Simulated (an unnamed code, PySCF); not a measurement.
C₂H₇InO₂, SMILES C[O][InH][O]C. Atoms are numbered in the order given.

```xyz
12

In    -0.5269     0.0921     0.4344
H     -1.5339    -0.0296     1.7966
O      1.2315    -0.8195     0.1308
C      1.8715    -1.6687     1.0424
H      1.2870    -1.8823     1.9625
H      2.0939    -2.6461     0.5708
H      2.8392    -1.2393     1.3698
O     -0.8681     1.1741    -1.2005
C      0.0421     1.1968    -2.2767
H      0.9410     0.5735    -2.1123
H     -0.4514     0.8391    -3.2011
H      0.3809     2.2336    -2.4668
```

The structure is a stationary point at r2SCAN-D4/def2-SVP. The structure was generated by enumeration; whether it is a known compound was not checked. The def2 effective core potentials stand for the cores of In; spin–orbit coupling is left out. Other conformers were not sampled.

Two levels are set side by side: PBE-D3(BJ)/def2-SVP (unnamed code) and r2SCAN-D4/def2-SVP (unnamed code). Each level has its own optimised geometry; the coordinates shown are those of the second. Frequencies come from the Hessian of PySCF at each geometry. Differences are taken from unrounded values.

```tsv
quantity	r2SCAN-D4
mean bond length (Å)	1.377
bond In1–O3 (Å)	2.004
bond In1–O8 (Å)	1.990
bond O3–C4 (Å)	1.401
bond O8–C9 (Å)	1.410
bond In1–H2 (Å)	1.698
bond C4–H5 (Å)	1.111
bond C4–H6 (Å)	1.108
bond C4–H7 (Å)	1.108
bond C9–H10 (Å)	1.106
bond C9–H11 (Å)	1.107
bond C9–H12 (Å)	1.107
highest harmonic wavenumber (cm⁻¹)	3064
mean harmonic wavenumber (cm⁻¹)	1277
zero-point energy (kcal/mol)	54.78
```

**Question.** What does PBE-D3(BJ) give, and how far is it from r2SCAN-D4? (An estimate is asked for; the answer gives what the named calculation found.)

**Answer.** 
```csv
quantity,PBE-D3(BJ),PBE-D3(BJ) minus r2SCAN-D4
mean bond length (Å),1.389,0.011
bond In1–O3 (Å),2.028,0.024
bond In1–O8 (Å),2.013,0.023
bond O3–C4 (Å),1.406,0.006
bond O8–C9 (Å),1.416,0.006
bond In1–H2 (Å),1.715,0.017
bond C4–H5 (Å),1.119,0.008
bond C4–H6 (Å),1.116,0.009
bond C4–H7 (Å),1.117,0.009
bond C9–H10 (Å),1.114,0.008
bond C9–H11 (Å),1.116,0.008
bond C9–H12 (Å),1.116,0.008
highest harmonic wavenumber (cm⁻¹),2991,-73
mean harmonic wavenumber (cm⁻¹),1238,-39
zero-point energy (kcal/mol),53.11,-1.66
```
